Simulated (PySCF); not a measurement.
C₂H₆ClGa (SMILES [CH3][Ga]([CH3])[Cl]), singlet, geometry from GFN2-xTB (such geometries of metal compounds can be far from the true shape); PySCF with R2SCAN/3-21G.

This input is right and runs as meant.

Input for PySCF:
```python
from pyscf import gto, scf, dft

mol = gto.Mole()
mol.atom = '''
    Ga   -0.238826    0.100834   -0.140928
    C    -1.801463   -1.215728   -0.233938
    H    -1.489747   -2.112350   -0.776704
    H    -2.677611   -0.793048   -0.726654
    H    -2.077411   -1.521984    0.778831
    C    -0.065049    2.001846   -0.875734
    H     0.732351    2.031670   -1.623405
    H     0.216980    2.678727   -0.064580
    H    -0.987966    2.361123   -1.332046
    Cl    1.463887   -0.616864    0.868903
'''
mol.basis = '3-21g'
mol.charge = 0
mol.spin = 0
mol.verbose = 4
mol.build()

mf = dft.RKS(mol)
mf.xc = 'r2scan'
mf.kernel()
mf.analyze()
```

It converges to -2452.66254 Eh.

Edit:
```diff
 mf.xc = 'r2scan'
-mf.kernel()
-mf.analyze()
+mf.kernel
+print('E =', mf.e_tot)
```

Task: What happens when this is run?

Result: mf.kernel was named but not called. No SCF is run; the script ends without an error and prints an energy of 0.

Edit:
```diff
 mf = dft.RKS(mol)
-mf.xc = 'r2scan'
+mf.functional = 'r2scan'
 mf.kernel()
```

Task: What does the program do after this edit?

Result: The functional was set on a name that is no attribute, so the default LDA ran. The run ends without an error, but with the wrong result: -2447.58544 Eh against -2452.66254 Eh for the correct input (5.08 Eh). Signs: functional in use LDA,VWN in place of r2scan.

Edit:
```diff
 mol.atom = '''
-    Ga   -0.238826    0.100834   -0.140928
-    C    -1.801463   -1.215728   -0.233938
-    H    -1.489747   -2.112350   -0.776704
-    H    -2.677611   -0.793048   -0.726654
-    H    -2.077411   -1.521984    0.778831
-    C    -0.065049    2.001846   -0.875734
-    H     0.732351    2.031670   -1.623405
-    H     0.216980    2.678727   -0.064580
-    H    -0.987966    2.361123   -1.332046
-    Cl    1.463887   -0.616864    0.868903
+Ga   -0.23882611    0.10083400   -0.14092768
+C    -1.80146295   -1.21572828   -0.23393842
+H    -1.48974737   -2.11234972   -0.77670352
+H    -2.67761150   -0.79304802   -0.72665403
+H    -2.07741138   -1.52198383    0.77883123
+C    -0.06504875    2.00184560   -0.87573406
+H     0.73235088    2.03166984   -1.62340480
+H     0.21697965    2.67872738   -0.06457972
+H     0.21697965    2.67872738   -0.06457972
+H    -0.98796556    2.36112255   -1.33204575
+Cl    1.46388735   -0.61686449    0.86890290
 '''
```

Task: Predict the outcome of the edited job.

Result: The line of atom 8 was pasted twice. The program stops before any SCF cycle: `RuntimeError: Electron number 67 and spin 0 are not consistent`.

Edit:
```diff
 mol.atom = '''
-    Ga   -0.238826    0.100834   -0.140928
-    C    -1.801463   -1.215728   -0.233938
-    H    -1.489747   -2.112350   -0.776704
-    H    -2.677611   -0.793048   -0.726654
-    H    -2.077411   -1.521984    0.778831
-    C    -0.065049    2.001846   -0.875734
-    H     0.732351    2.031670   -1.623405
-    H     0.216980    2.678727   -0.064580
-    H    -0.987966    2.361123   -1.332046
-    Cl    1.463887   -0.616864    0.868903
+Ga   -0.23882611    0.10083400   -0.14092768
+C    -1.80146295   -1.21572828   -0.23393842
+H    -1.48974737   -2.11234972   -0.77670352
+H    -2.67761150   -0.79304802   -0.72665403
+H    -2.07741138   -1.52198383    0.77883123
+C    -0.06504875    2.00184560   -0.87573406
+H     0.73235088    2.03166984   -1.62340480
+H     0,21697965    2.67872738   -0.06457972
+H    -0.98796556    2.36112255   -1.33204575
+Cl    1.46388735   -0.61686449    0.86890290
 '''
```

Task: What happens when this is run?

Result: A coordinate of atom 8 has a decimal comma. The run doesn't converge: `SCF not converged.`.
